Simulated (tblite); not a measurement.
Species: C₃H₃F₃SSi.
Atom-mapped SMILES: `[F:1][C:2](=[C:3]=[S:4])[SiH2:5][CH:6]([F:7])[F:8]` (hydrogens: H9, H10 on Si5; H11 on C6)

Structure used (GFN2-xTB), in Å, numbered top down from 1:
```
atom  x, y, z in Å
F1     1.700   -2.159    0.539
C2     1.158   -0.909    0.437
C3     1.787    0.153    0.870
S4     2.377    1.512    1.321
Si5   -0.549   -0.901   -0.372
C6    -1.092    0.957   -0.408
F7    -0.188    1.707   -1.098
F8    -1.125    1.472    0.853
H9    -1.518   -1.624    0.450
H10   -0.469   -1.357   -1.760
H11   -2.075    1.152   -0.856
```

Method: GFN2-xTB as coded in tblite; computed harmonic values from a numerical Hessian at the method's own geometry, unscaled. Against measured fundamentals such values can be off by several per cent, at times by over 20. Modes of hydrogen on silicon can be 10 to 20 % off. One conformer, not necessarily the lowest.

Harmonic wavenumbers (cm⁻¹): 31.8, 50.4, 64.5, 120.9, 198.3, 218.5, 222.4, 303.0, 356.1, 462.1, 489.2, 495.9, 543.8, 543.8, 619.1, 730.6, 739.9, 1001.8, 1010.1, 1077.6, 1095.0, 1235.9, 1279.9, 1834.1, 2283.0, 2287.1, 2901.9.

A = 1468, B = 1256, C = 776.9 MHz; mass 155.968 u (most abundant isotopes); point group Cs, symmetry number 1.

Task: What is the zero-point energy?

Result: ½Σν̃ = 11098 cm⁻¹ = 31.73 kcal/mol.

Task: What is S at 350 K and 1 bar for an ideal gas of classical rigid rotors and harmonic oscillators?

Result: Translation 41.87, rotation 30.27, vibration 35.63: S = 107.8 cal/(mol K).

Task: And Cp and H(350 K) − H(0)?

Result: Cp = 37.75 cal/(mol K), of which vibrations give 29.80 (their classical limit is 27 R = 53.7); H(350 K) − H(0) = 8.77 kcal/mol without the zero-point energy, 5.99 from vibrations.

Task: What must be added to the electronic energy to get the Gibbs energy at 350 K and 1 bar?

Result: ZPE + [H(350 K) − H(0)] − T·S = 31.73 + 8.77 − 37.72 = 2.78 kcal/mol.

Task: How do the functions run with temperature in this model?

Result: 
| T (K) | S (cal/(mol K)) | Cp (cal/(mol K)) | H − H(0) (kcal/mol) | G − H(0) (kcal/mol) | ln q(vib) |
| --- | --- | --- | --- | --- | --- |
| 150 | 81.9 | 23.9 | 2.48 | -9.81 | 4.00 |
| 250 | 96.1 | 31.8 | 5.28 | -18.74 | 6.76 |
| 298.15 | 101.9 | 34.9 | 6.89 | -23.51 | 8.01 |
| 400 | 113.0 | 40.1 | 10.72 | -34.46 | 10.52 |
| 600 | 130.6 | 46.9 | 19.48 | -58.90 | 14.94 |
| 900 | 150.8 | 52.5 | 34.49 | -101.26 | 20.54 |

q(vib) and H(0) count from the zero-point level.

Hindered rotation and anharmonicity are outside this model. Other conformers, if any are populated, would add a mixing term that is left out.

The run took 0.62 s wall on an Arm Neoverse N1 with one thread, no GPU, shared host with 64 logical CPUs at a one-minute load of 60. This covers the Hessian and the dipole derivatives.
